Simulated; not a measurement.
# Nudged elastic band run: C2H4BNSSi

Input file:

```yaml
crystal:
  periodic: [false, false, false]
  atoms:
    - { symbol: C, position_ang: [-2.470844, 0.524607, 2.034654] }
    - { symbol: C, position_ang: [-1.265503, 0.55386, 1.905896] }
    - { symbol: S, position_ang: [0.478782, 0.634324, 1.830507] }
    - { symbol: B, position_ang: [0.8164, 0.081114, 0.112209] }
    - { symbol: "N", position_ang: [1.937883, -0.108635, -0.665893] }
    - { symbol: Si, position_ang: [0.478057, -0.551017, -1.713875] }
    - { symbol: H, position_ang: [-3.529832, 0.496702, 2.139952] }
    - { symbol: H, position_ang: [2.941389, -0.034414, -0.632876] }
    - { symbol: H, position_ang: [0.420608, -1.997032, -2.110791] }
    - { symbol: H, position_ang: [0.276159, 0.349492, -2.896783] }
basis:
  gaussian: { orbitals: "6-31G" }
hamiltonian:
  xc: pbe0
neb:
  order_check: false
  images: 9
  f_tol: 0.03
  max_iterations: 30
  initial_path: idpp
  final_atoms:
    - { symbol: C, position_ang: [-1.49252465, 0.816234, 2.71652542] }
    - { symbol: C, position_ang: [-1.67095909, 0.41924362, 1.5838897] }
    - { symbol: S, position_ang: [-2.00489054, -0.15482809, -0.0398825] }
    - { symbol: B, position_ang: [-0.30372717, -0.26873941, -0.71441645] }
    - { symbol: "N", position_ang: [0.9990135, -0.05081421, -0.32843059] }
    - { symbol: Si, position_ang: [1.0613884, -0.63927429, -2.0774134] }
    - { symbol: H, position_ang: [-1.33702199, 1.16447279, 3.71049876] }
    - { symbol: H, position_ang: [1.52599094, 0.25696804, 0.47273814] }
    - { symbol: H, position_ang: [1.73218896, -1.96839397, -2.26263028] }
    - { symbol: H, position_ang: [1.57364065, 0.37413252, -3.0578788] }
```

Run as:

```bash
$ dft run input.yaml --threads 1 --pin off --max-ram 2048MiB --backend cpu --events-out ev --progress --plain --runs-dir out
```

Output, in part (warnings, iteration lines, the closing report on the highest movable image, with atoms numbered from 0):

```
NEB end point (image 0): max|allowed force component| = 1.129e-2 eV/Å (the criterion of neb.relax_end_points is 1.000e-2)
NEB end point (image 10): max|allowed force component| = 1.393e-2 eV/Å (the criterion of neb.relax_end_points is 1.000e-2)
NEB iter   1: max|band force component| = 1.872e0 eV/Å  barrier→ = 2.7378 eV  barrier← = 2.7699 eV  Δτ_max = 0.1977 Å  (275 SCF iters)
NEB iter   2: max|band force component| = 1.576e0 eV/Å  barrier→ = 2.1682 eV  barrier← = 2.2003 eV  Δτ_max = 0.1948 Å  (249 SCF iters)
NEB iter   3: max|band force component| = 1.536e0 eV/Å  barrier→ = 1.8588 eV  barrier← = 1.8909 eV  Δτ_max = 0.1947 Å  (250 SCF iters)
NEB iter   4: max|band force component| = 1.798e0 eV/Å  barrier→ = 1.5134 eV  barrier← = 1.5455 eV  Δτ_max = 0.1919 Å  (250 SCF iters)
NEB iter   5: max|band force component| = 8.940e-1 eV/Å  barrier→ = 1.1276 eV  barrier← = 1.1598 eV  Δτ_max = 0.1937 Å  (247 SCF iters)
NEB iter   6: max|band force component| = 5.079e-1 eV/Å  barrier→ = 0.8644 eV  barrier← = 0.8966 eV  Δτ_max = 0.1966 Å  (255 SCF iters)
NEB iter   7: max|band force component| = 6.194e-1 eV/Å  barrier→ = 0.6865 eV  barrier← = 0.7186 eV  Δτ_max = 0.1007 Å  (251 SCF iters)
NEB iter   8: max|band force component| = 2.738e-1 eV/Å  barrier→ = 0.5969 eV  barrier← = 0.6290 eV  CI = image 5  Δτ_max = 0.2000 Å  (238 SCF iters)
NEB iter   9: max|band force component| = 6.551e-1 eV/Å  barrier→ = 0.4925 eV  barrier← = 0.5247 eV  CI = image 5  Δτ_max = 0.1007 Å  (247 SCF iters)
NEB iter  10: max|band force component| = 2.882e-1 eV/Å  barrier→ = 0.4502 eV  barrier← = 0.4823 eV  CI = image 5  Δτ_max = 0.2000 Å  (231 SCF iters)
NEB iter  11: max|band force component| = 3.390e-1 eV/Å  barrier→ = 0.3887 eV  barrier← = 0.4208 eV  CI = image 5  Δτ_max = 0.1008 Å  (243 SCF iters)
NEB iter  12: max|band force component| = 2.882e-1 eV/Å  barrier→ = 0.3582 eV  barrier← = 0.3903 eV  CI = image 5  Δτ_max = 0.2000 Å  (226 SCF iters)
NEB iter  13: max|band force component| = 2.348e-1 eV/Å  barrier→ = 0.3196 eV  barrier← = 0.3517 eV  CI = image 5  Δτ_max = 0.2000 Å  (239 SCF iters)
NEB iter  14: max|band force component| = 1.443e-1 eV/Å  barrier→ = 0.2965 eV  barrier← = 0.3286 eV  CI = image 5  Δτ_max = 0.2000 Å  (232 SCF iters)
NEB iter  15: max|band force component| = 1.387e-1 eV/Å  barrier→ = 0.2914 eV  barrier← = 0.3235 eV  CI = image 5  Δτ_max = 0.0742 Å  (238 SCF iters)
NEB iter  16: max|band force component| = 7.470e-2 eV/Å  barrier→ = 0.2904 eV  barrier← = 0.3225 eV  CI = image 5  Δτ_max = 0.2000 Å  (225 SCF iters)
NEB iter  17: max|band force component| = 1.282e0 eV/Å  barrier→ = 0.6840 eV  barrier← = 0.7161 eV  CI = image 3  Δτ_max = 0.1002 Å  (232 SCF iters)
NEB iter  18: max|band force component| = 1.161e0 eV/Å  barrier→ = 0.5952 eV  barrier← = 0.6273 eV  CI = image 3  Δτ_max = 0.2000 Å  (231 SCF iters)
NEB iter  19: max|band force component| = 7.802e-1 eV/Å  barrier→ = 0.2894 eV  barrier← = 0.3215 eV  CI = image 3  Δτ_max = 0.1987 Å  (247 SCF iters)
NEB iter  20: max|band force component| = 1.208e0 eV/Å  barrier→ = 0.2905 eV  barrier← = 0.3226 eV  CI = image 6  Δτ_max = 0.1978 Å  (246 SCF iters)
NEB iter  21: max|band force component| = 3.654e-1 eV/Å  barrier→ = 0.2897 eV  barrier← = 0.3218 eV  CI = image 6  Δτ_max = 0.1731 Å  (241 SCF iters)
NEB iter  22: max|band force component| = 2.954e-1 eV/Å  barrier→ = 0.2892 eV  barrier← = 0.3213 eV  CI = image 6  Δτ_max = 0.1146 Å  (226 SCF iters)
NEB iter  23: max|band force component| = 1.348e-1 eV/Å  barrier→ = 0.2891 eV  barrier← = 0.3212 eV  CI = image 6  Δτ_max = 0.0383 Å  (222 SCF iters)
NEB iter  24: max|band force component| = 2.455e-1 eV/Å  barrier→ = 0.2890 eV  barrier← = 0.3211 eV  CI = image 6  Δτ_max = 0.0193 Å  (219 SCF iters)
NEB iter  25: max|band force component| = 6.595e-2 eV/Å  barrier→ = 0.2889 eV  barrier← = 0.3211 eV  CI = image 6  Δτ_max = 0.0095 Å  (203 SCF iters)
NEB iter  26: max|band force component| = 3.005e-2 eV/Å  barrier→ = 0.2889 eV  barrier← = 0.3210 eV  CI = image 6  Δτ_max = 0.0078 Å  (191 SCF iters)
NEB iter  27: max|band force component| = 2.114e-2 eV/Å  barrier→ = 0.2889 eV  barrier← = 0.3210 eV  CI = image 6  Δτ_max = 0.0000 Å  (419 SCF iters)
Total energy: -23000.17819337 eV, -845.2409585257 hartree
Atom 0 at    -1.714301     1.226296     2.347160 Å, force     0.000781     0.001435    -0.003823 eV/Å
Atom 1 at    -1.300916     0.171325     1.912571 Å, force    -0.001027    -0.000592     0.002571 eV/Å
Atom 2 at    -0.760859    -1.401089     1.367295 Å, force     0.001358     0.000430    -0.001950 eV/Å
Atom 3 at     0.191413    -0.822974    -0.143822 Å, force    -0.000576    -0.000210     0.002178 eV/Å
Atom 4 at     1.457212    -0.403484    -0.443876 Å, force    -0.000038    -0.000426    -0.000493 eV/Å
Atom 5 at     0.509564    -0.388733    -2.050560 Å, force     0.000200     0.000387    -0.000486 eV/Å
Atom 6 at    -2.071731     2.157814     2.718107 Å, force    -0.000245    -0.000815     0.001618 eV/Å
Atom 7 at     2.340796    -0.217891     0.005787 Å, force    -0.000241    -0.000045     0.000195 eV/Å
Atom 8 at     1.055659    -1.354967    -3.062426 Å, force    -0.000113    -0.000251     0.000059 eV/Å
Atom 9 at     0.376261     0.982704    -2.647237 Å, force    -0.000100     0.000087     0.000131 eV/Å
Dipole moment:     0.357061     0.246512    -0.260764 e Å
```

The forces met the threshold. A vibrational analysis at the climbing image gives one clearly imaginary mode, 87i cm⁻¹: a first-order saddle point. Limits of this set-up: no polarisation functions.

Final band (atoms are numbered from 1 in the order of the input):

```json
{"image": "0", "path coordinate (Å)": "0.00", "energy (eV)": "0.000", "dihedral C2–S3–B4–N5 (°)": "180"}
{"image": "1", "path coordinate (Å)": "0.55", "energy (eV)": "0.018", "dihedral C2–S3–B4–N5 (°)": "167"}
{"image": "2", "path coordinate (Å)": "1.09", "energy (eV)": "0.069", "dihedral C2–S3–B4–N5 (°)": "154"}
{"image": "3", "path coordinate (Å)": "1.64", "energy (eV)": "0.140", "dihedral C2–S3–B4–N5 (°)": "139"}
{"image": "4", "path coordinate (Å)": "2.19", "energy (eV)": "0.214", "dihedral C2–S3–B4–N5 (°)": "123"}
{"image": "5", "path coordinate (Å)": "2.73", "energy (eV)": "0.268", "dihedral C2–S3–B4–N5 (°)": "106"}
{"image": "6", "path coordinate (Å)": "3.28", "energy (eV)": "0.289", "dihedral C2–S3–B4–N5 (°)": "88"}
{"image": "7", "path coordinate (Å)": "4.17", "energy (eV)": "0.235", "dihedral C2–S3–B4–N5 (°)": "59"}
{"image": "8", "path coordinate (Å)": "5.06", "energy (eV)": "0.113", "dihedral C2–S3–B4–N5 (°)": "34"}
{"image": "9", "path coordinate (Å)": "5.95", "energy (eV)": "0.007", "dihedral C2–S3–B4–N5 (°)": "15"}
{"image": "10", "path coordinate (Å)": "6.84", "energy (eV)": "-0.032", "dihedral C2–S3–B4–N5 (°)": "0"}
```

Run time: 11 min on 1 thread of Intel(R) Xeon(R) 6975P-C (Granite Rapids) (shared host), peak memory 0.19 GiB.
